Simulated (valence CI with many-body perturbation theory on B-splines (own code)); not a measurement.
Lv51+: one-electron terms

Level of theory: relativistic CI+MBPT: five valence electrons over a frozen Dirac-Fock core [Kr] 4d10 4f14, radial functions for each j: 11 s, 11 p, 10 d, 8 f, 5 g, 2 h, with the one-electron correlation potential Σ1 (screened to all orders), the two-electron term Σ2, the three-electron term Σ3, Breit, model QED; selected single and double excitations, second order for the rest, scaled by the run's own slope (own B-spline code, finite nucleus).

No measured spectrum was set against this ion. As an estimate, large intervals hold to a few tenths of a per cent, small ones and those within an open d or f shell to about a per cent. The list stops below the first excitations out of the core. The start configuration was taken from a lighter ion of the sequence.

These are the spectroscopic orbitals of the CI (the correlating ones are not listed), shaped by the core and the other valence electrons. h is the expectation value of the core's Dirac-Fock operator, without the valence repulsion; Σ1 is computed up to l = 3 at one energy for each symmetry, that of its lowest orbital but kept below the first core excitation, so for empty shells it is not the orbital's own correlation shift; Breit and QED include the response of the core.

```csv
Orbital,h (hartree),Σ1 (cm⁻¹),Breit (cm⁻¹),QED (cm⁻¹),⟨r⟩ (bohr)
5s1/2,-108.94,-29572,32386,21516,0.3969
6s1/2,-67.667,-10486,14957,10179,0.6412
7s1/2,-46.245,-5116,8010,5595,0.9439
8s1/2,-33.629,-2950,4880,3429,1.303
9s1/2,-25.559,-1873,3199,2256,1.719
10s1/2,-20.084,-1269,2212,1564,2.193
5p1/2,-104.44,-30979,49028,5398,0.3981
6p1/2,-65.325,-10977,22814,2554,0.6495
7p1/2,-44.886,-5435,12182,1427,0.9573
8p1/2,-32.771,-3158,7495,882,1.322
9p1/2,-24.985,-2015,4945,584,1.744
10p1/2,-19.681,-1371,3436,406,2.224
5p3/2,-91.191,-20048,18352,5234,0.4597
6p3/2,-58.746,-8097,9074,2627,0.7255
7p3/2,-41.107,-4255,6262,1517,1.048
8p3/2,-30.396,-2556,3941,958,1.428
9p3/2,-23.394,-1667,2642,644,1.865
10p3/2,-18.563,-1152,1858,453,2.360
5d3/2,-84.361,-19094,16360,-490,0.4644
6d3/2,-55.108,-8112,8299,-229,0.7418
7d3/2,-38.947,-4402,4878,-128,1.075
8d3/2,-29.01,-2694,3110,-79.2,1.465
9d3/2,-22.451,-1780,2106,-52.6,1.913
5d5/2,-82.176,-17212,11050,300,0.4787
6d5/2,-53.971,-7448,5597,171,0.7588
7d5/2,-38.274,-4067,3384,106,1.095
8d5/2,-28.578,-2498,2155,70.0,1.488
9d5/2,-22.158,-1655,1458,48.5,1.939
5f5/2,-73.956,-16409,6570,-868,0.4792
6f5/2,-49.684,-7222,3539,-458,0.7733
7f5/2,-35.739,-3983,2108,-274,1.123
8f5/2,-26.951,-2466,1364,-177,1.530
5f7/2,-73.317,-15434,3709,-456,0.4848
6f7/2,-49.338,-6762,1898,-237,0.7797
7f7/2,-35.529,-3721,1123,-140,1.131
8f7/2,-26.812,-2301,716,-90.0,1.539
5g7/2,-65.529,,2145,-278,0.4670
6g7/2,-45.463,,1107,-184,0.7762
7g7/2,-33.267,,624,-120,1.140
5g9/2,-65.394,,533,-141,0.4692
6g9/2,-45.363,,240,-98.2,0.7789
7g9/2,-33.198,,127,-64.4,1.143
6h9/2,-43.655,,,,0.7330
6h11/2,-43.617,,,,0.7340
```

Among the shells of the start configuration 5s2 5p3, Σ1 is largest in size for 5p1/2, where it is 0.14 % of h.

Lowest root of each symmetry, sizes in configuration state functions:

```
  J  Parity  Roots  Reference  Variational  Second order  Change by selected CI (cm⁻¹)  Change by second order (cm⁻¹)
3/2    even      2        104        31992        706109                        -14557                            -18
5/2    even      2        118        31990        994837                        -14982                            -37
1/2     odd      1         86        14076        363706                        -11609                            -22
3/2     odd      2        147        25313        770714                        -11101                            -14
5/2     odd      2        164        31983       1362175                        -10257                            -53
```

Time and hardware: the calculation behind this took 99 s of wall time on one thread of Arm Neoverse V1. The host was shared with other jobs, which can slow a run.
